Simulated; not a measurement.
Problem. Species: No LXXXV. Configuration: [Ar] (the NIST ground configuration). Calculated with a radial shooting solver on a logarithmic mesh with Libxc functionals: scalar-relativistic Kohn-Sham, SCAN, spin-polarised, spherical densities, finite nucleus; meta-GGA in the generalised Kohn-Sham scheme; Fermi nuclear charge, rms radius 5.9 fm (estimated from 0.836 A^(1/3) + 0.57 fm). Some entries of the table are withheld. Estimate them.

orbital,occ.,eigenvalue (eV),<r^2> (bohr^2),<1/r> (bohr^-1)
1s,2,-158016.0,(1),149.9
2s,2,(2),0.002794,(3)
2p,6,-31039.85,(4),27.84
3s,2,(5),(6),13.72
3p,6,-12790.20,0.01785,11.56

Solution. 
(1) 1s <r^2> (bohr^2): 0.0001926
(2) 2s eigenvalue (eV): -37010.51
(3) 2s <1/r> (bohr^-1): 35.68
(4) 2p <r^2> (bohr^2): 0.002646
(5) 3s eigenvalue (eV): -14487.56
(6) 3s <r^2> (bohr^2): 0.01647

Timing: the run behind this took 0.13 s of wall time on one thread (processor not recorded).
